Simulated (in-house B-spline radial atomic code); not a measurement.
Ionisation energies along the 30-electron series, configuration [Ar] 3d10 4s2, as differences of self-consistent energies. NIST's values go from ground level to ground level; the uncertainty of those that are theory runs from under 0.1 % in few-electron ions to several per cent in heavy many-electron ones. Computed with an all-electron radial atomic-structure program (B-spline basis): non-relativistic Hartree-Fock, average of the configuration, point nuclei.

This level leaves out relativity, spin-orbit splitting included, which matters for heavy ions.

```tsv
ion	configuration after	ionisation energy (eV)	IE/(q+1)² (eV)	-ε less Coulomb ΔSCF (eV)	tabulated value (eV)	tabulated kind	computed minus tabulated (eV)
Cm66+	[Ar] 3d10 4s1	4561.5	1.0161	0.22077	5110	tabulated theory	-549
Bk67+	[Ar] 3d10 4s1	4687.9	1.0138	0.22099	5270	tabulated theory	-582
Cf68+	[Ar] 3d10 4s1	?	?	?	?	tabulated theory	?
Es69+	[Ar] 3d10 4s1	4945.7	1.0093	0.22143	5600	tabulated theory	-654
Fm70+	[Ar] 3d10 4s1	5077.2	1.0072	0.22165	5760	tabulated theory	-683
Md71+	[Ar] 3d10 4s1	5210.4	1.0051	0.22186	5930	tabulated theory	-720
No72+	[Ar] 3d10 4s1	5345.3	1.003	0.22206	6110	tabulated theory	-765
Lr73+	[Ar] 3d10 4s1	?	?	?	?	tabulated theory	?
Rf74+	[Ar] 3d10 4s1	5620.1	0.99913	0.22246	6470	tabulated theory	-850
```

Problem. Fill in the row of Cf68+.

Solution. ionisation energy (eV): 4815.9; IE/(q+1)² (eV): 1.0115; -ε less Coulomb ΔSCF (eV): 0.22122; tabulated value (eV): 5430; computed minus tabulated (eV): -614.

Problem. Fill in the row of Lr73+.

Solution. ionisation energy (eV): 5481.8; IE/(q+1)² (eV): 1.0011; -ε less Coulomb ΔSCF (eV): 0.22226; tabulated value (eV): 6290; computed minus tabulated (eV): -808.

Timing: 18 timed runs behind this took 0.03 to 0.09 s of wall time each (median 0.06 s), on one thread (processor not recorded).
